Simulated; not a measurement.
Results of a calculation; reference values are marked as such.
Species: Po I. Configuration: [Xe] 4f14 5d9.5 6s2 6p4.5 (fractional occupations, a model configuration).

Level of theory: scalar-relativistic Kohn-Sham, PBE, spin-polarised, spherical densities, finite nucleus; open shells are filled with parallel spins first (spin-orbit coupling, left out, can overturn this in heavy ions); Fermi nuclear charge, rms radius 5.5628 fm (a radial shooting solver on a logarithmic mesh with Libxc functionals).

Energy parts (eV):
total: -603682.81
kinetic: 686649.03
electron-nucleus: -1510114.90
Hartree: 230736.79
exchange-correlation: -10953.73

Orbitals (lengths in bohr, moments of r in powers of bohr; <r^-3> diverges for s and p1/2):
| orbital | occ. | eigenvalue (eV) | <r^2> | <r^-3> | <1/r> |
|---|---|---|---|---|---|
| 1s up | 1 | -93213.73 | 0.0003356 | - | 105.2 |
| 1s down | 1 | -93213.71 | 0.0003356 | - | 105.2 |
| 2s up | 1 | -16827.82 | 0.005075 | - | 24.73 |
| 2s down | 1 | -16827.74 | 0.005075 | - | 24.73 |
| 2p up | 3 | -14360.92 | 0.004359 | 32570 | 21.54 |
| 2p down | 3 | -14360.85 | 0.004359 | 32570 | 21.54 |
| 3s up | 1 | -4086.696 | 0.03258 | - | 9.161 |
| 3s down | 1 | -4086.657 | 0.03258 | - | 9.161 |
| 3p up | 3 | -3383.979 | 0.03395 | 7625 | 8.241 |
| 3p down | 3 | -3383.934 | 0.03395 | 7625 | 8.241 |
| 3d up | 5 | -2687.494 | 0.02814 | 911.3 | 7.718 |
| 3d down | 5 | -2687.433 | 0.02814 | 911.3 | 7.718 |
| 4s up | 1 | -952.8225 | 0.1545 | - | 3.958 |
| 4s down | 1 | -952.7391 | 0.1545 | - | 3.958 |
| 4p up | 3 | -722.5019 | 0.1775 | 1901 | 3.546 |
| 4p down | 3 | -722.4213 | 0.1775 | 1901 | 3.546 |
| 4d up | 5 | -462.1333 | 0.1979 | 202.3 | 3.193 |
| 4d down | 5 | -462.0403 | 0.1978 | 202.3 | 3.193 |
| 4f up | 7 | -176.3220 | 0.2189 | 42.13 | 2.814 |
| 4f down | 7 | -176.2108 | 0.2188 | 42.14 | 2.815 |
| 5s up | 1 | -174.8015 | 0.7317 | - | 1.694 |
| 5s down | 1 | -174.3977 | 0.7312 | - | 1.695 |
| 5p up | 3 | -109.0911 | 0.9496 | 376.7 | 1.457 |
| 5p down | 3 | -108.6360 | 0.9485 | 377.2 | 1.458 |
| 5d up | 5 | -35.7089 | 1.562 | 27.98 | 1.127 |
| 5d down | 4.5 | -35.1580 | 1.553 | 28.11 | 1.129 |
| 6s up | 1 | -18.2517 | 4.630 | - | 0.6357 |
| 6s down | 1 | -17.3294 | 4.618 | - | 0.6383 |
| 6p up | 3 | -6.5239 | 8.518 | 35.29 | 0.4667 |
| 6p down | 1.5 | -5.5924 | 8.879 | 34.56 | 0.4611 |

The highest occupied level is 6p down at -5.592 eV. Spin moment in Bohr magnetons: 2. The density falls to 0.001 e/bohr^3 at r = 4.71 bohr. The spin density at the nucleus is -9.087 e/bohr^3 (1s -0.636, 2s -0.588, 3s 0.227, 4s 0.953, 5s -3.613, 6s -5.429).

Cost: the calculation behind this took 0.32 s (wall time) on one thread (processor not recorded).
